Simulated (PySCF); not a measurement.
Charge on either side of a bond

C6H14O.
Numbering: `[CH3:1][CH2:2][C@@H:3]([CH3:4])[C@H:5]([CH3:6])[OH:7]` (hydrogens: H8, H9, H10 on C1; H11, H12 on C2; H13 on C3; H14, H15, H16 on C4; H17 on C5; H18, H19, H20 on C6; H21 on O7)

Geometry (GFN2-xTB, Å), atoms numbered from 1 in this order:
```
atom  x, y, z in Å
C1    -2.226   -0.971    0.023
C2    -0.806   -0.757    0.537
C3    -0.132    0.472   -0.090
C4    -0.637    1.757    0.563
C5     1.410    0.418    0.030
C6     2.039   -0.616   -0.907
O7     1.832    0.223    1.362
H8    -2.226   -1.085   -1.059
H9    -2.653   -1.870    0.462
H10   -2.868   -0.132    0.278
H11   -0.833   -0.639    1.624
H12   -0.227   -1.655    0.308
H13   -0.374    0.494   -1.158
H14   -0.266    2.628    0.027
H15   -1.723    1.795    0.566
H16   -0.280    1.810    1.589
H17    1.804    1.406   -0.235
H18    1.782   -0.396   -1.939
H19    1.699   -1.621   -0.668
H20    3.121   -0.588   -0.802
H21    1.554   -0.657    1.640
```

Atomic charges (e) from the PBE0/pcSseg-1 density (PySCF):

| atom | Mulliken | IAO | Hirshfeld | ESP-fitted |
| --- | --- | --- | --- | --- |
| C1 | -0.2487 | -0.4111 | -0.1156 | -0.3739 |
| C2 | -0.2675 | -0.2537 | -0.0689 | +0.2402 |
| C3 | -0.3353 | -0.1155 | -0.0281 | +0.0110 |
| C4 | -0.1940 | -0.4190 | -0.1235 | -0.4185 |
| C5 | +0.0236 | +0.1005 | +0.0483 | +0.3964 |
| C6 | -0.2108 | -0.4385 | -0.1294 | -0.6881 |
| O7 | -0.4440 | -0.5514 | -0.2204 | -0.6375 |
| H8 | +0.1084 | +0.1355 | +0.0384 | +0.0856 |
| H9 | +0.1137 | +0.1410 | +0.0404 | +0.0840 |
| H10 | +0.1127 | +0.1360 | +0.0390 | +0.0929 |
| H11 | +0.1179 | +0.1282 | +0.0349 | -0.0247 |
| H12 | +0.1120 | +0.1180 | +0.0309 | -0.0513 |
| H13 | +0.1083 | +0.1203 | +0.0341 | +0.0277 |
| H14 | +0.1085 | +0.1359 | +0.0380 | +0.0886 |
| H15 | +0.1083 | +0.1322 | +0.0360 | +0.1126 |
| H16 | +0.1184 | +0.1451 | +0.0350 | +0.1089 |
| H17 | +0.1115 | +0.1363 | +0.0396 | +0.0648 |
| H18 | +0.1086 | +0.1415 | +0.0426 | +0.1517 |
| H19 | +0.0985 | +0.1287 | +0.0349 | +0.1761 |
| H20 | +0.1237 | +0.1490 | +0.0407 | +0.1814 |
| H21 | +0.2261 | +0.3412 | +0.1537 | +0.3720 |

Cut each of the bonds C1–C2, C2–C3, C4–C3, C5–C3, C6–C5 and O7–C5 in turn and sum the charges on the side of the atom named first.

In e; the other side holds the opposite charge:

```tsv
bond cut	piece	atoms	Mulliken	IAO	Hirshfeld	ESP-fitted
C1–C2	CH3	4	+0.086	+0.001	+0.002	-0.111
C2–C3	C2H5	7	+0.048	-0.006	-0.001	+0.053
C4–C3	CH3	4	+0.141	-0.006	-0.014	-0.108
C5–C3	C2H5O	8	+0.037	+0.007	+0.010	+0.017
C6–C5	CH3	4	+0.120	-0.019	-0.011	-0.179
O7–C5	OH	2	-0.218	-0.210	-0.067	-0.265
```

Extremes among these pieces. Mulliken: lowest OH at O7, highest CH3 at C4; IAO: lowest OH at O7, highest C2H5O at C5; Hirshfeld: lowest OH at O7, highest C2H5O at C5; ESP-fitted: lowest OH at O7, highest C2H5 at C2.

Do the schemes agree better on the pieces than on the single atoms at the cuts?

The spread between schemes averages 0.172 e for the pieces and 0.408 e for the atoms named first; it is smaller for the piece at 6 of the 6 cuts. On average they agree better on the pieces. The sign differs between schemes (beyond ±0.03 e) for CH3 at C1, CH3 at C4 and CH3 at C6.

The structure is a single GFN2-xTB conformer in the gas phase; no vibrational or solvent corrections.

The PBE0/pcSseg-1 NMR shielding run behind this (21 atoms in its input) took 58 s (wall time) on one thread of Arm Neoverse N1, with a peak memory of 0.85 GiB. The host was shared with other jobs, which can slow a run.
